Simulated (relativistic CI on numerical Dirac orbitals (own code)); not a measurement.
Forbidden lines of Rf¹⁰³⁺

Calculated at this level of theory: Dirac equation for one electron, model QED (radiative potential, 1s self-energy scaled to tabulated hydrogen-like ionisation energies) (own radial code, finite nucleus).

CI space: 1s, 2s, 2p, 3s, 3p, 3d, 4s, 4p, 4d, 4f, 5s, 5p, 5d, 5f, 5g, 6s, 6p, 6d. Levels of other configurations are missing.

```tsv
λ vac (Å)	Lower	Upper	Type	A (s⁻¹)	log gf
0.0717	1s 2S_1/2 [1]	6d 2D_5/2 [30]	E2	8.25e+13	-3.42
0.0717	1s 2S_1/2 [1]	6d 2D_3/2 [28]	E2	1.11e+14	-3.46
0.0718	1s 2S_1/2 [1]	6s 2S_1/2 [27]	M1	4.36e+13	-4.17
0.0725	1s 2S_1/2 [1]	5d 2D_5/2 [22]	E2	1.35e+14	-3.20
0.0725	1s 2S_1/2 [1]	5d 2D_3/2 [19]	E2	1.84e+14	-3.24
0.0727	1s 2S_1/2 [1]	5s 2S_1/2 [18]	M1	7.52e+13	-3.92
0.0739	1s 2S_1/2 [1]	4d 2D_5/2 [15]	E2	2.36e+14	-2.94
0.0740	1s 2S_1/2 [1]	4d 2D_3/2 [12]	E2	3.27e+14	-2.97
0.0745	1s 2S_1/2 [1]	4s 2S_1/2 [11]	M1	1.45e+14	-3.62
0.0772	1s 2S_1/2 [1]	3d 2D_5/2 [9]	E2	4.10e+14	-2.66
0.0775	1s 2S_1/2 [1]	3d 2D_3/2 [7]	E2	5.85e+14	-2.68
0.0787	1s 2S_1/2 [1]	3s 2S_1/2 [6]	M1	3.23e+14	-3.22
0.0949	1s 2S_1/2 [1]	2s 2S_1/2 [3]	M1	7.96e+14	-2.67
0.3052	2p 2P°_1/2 [2]	5f 2F°_5/2 [21]	E2	3.87e+13	-2.49
0.3329	2p 2P°_1/2 [2]	4f 2F°_5/2 [14]	E2	5.39e+13	-2.27
0.3845	2p 2P°_3/2 [4]	5f 2F°_7/2 [24]	E2	4.61e+13	-2.09
0.4288	2p 2P°_3/2 [4]	4f 2F°_7/2 [16]	E2	6.81e+13	-1.82
1.1024	3d 2D_3/2 [7]	5g 2G_7/2 [23]	E2	1.30e+13	-1.72
1.1588	3d 2D_5/2 [9]	5g 2G_9/2 [25]	E2	1.39e+13	-1.55
```

Terms are leading LS components. Brackets give the number of a level in order of energy, since labels repeat. The list gives strong lines, with weight on those to low levels. Levels whose partners in the same complex of configurations lie outside the list can be far off, and so can their lines. Rates are taken at the computed energies, electric ones in the length gauge.

A run of the calculation behind this took 1.5 s of wall time on one thread (processor not recorded).
